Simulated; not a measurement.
A geometry relaxed with B3LYP-D3(BJ)/def2-TZVP run with an electronic-structure code, charge 0, multiplicity 2:

```xyz
4

Ge     0.0007     0.0007     0.3618
H     -0.2993     1.4348    -0.1228
H     -1.0934    -0.9767    -0.1166
H      1.3921    -0.4587    -0.1224
```

### Question
Write the SMILES and the bond lengths and angles.

### Answer
`[GeH3]`
Bonded distances (Å): Ge1–H2 1.543, Ge1–H3 1.543, Ge1–H4 1.543. Bond angles (°): H2–Ge1–H3 110.7, H2–Ge1–H4 110.7, H3–Ge1–H4 110.7.
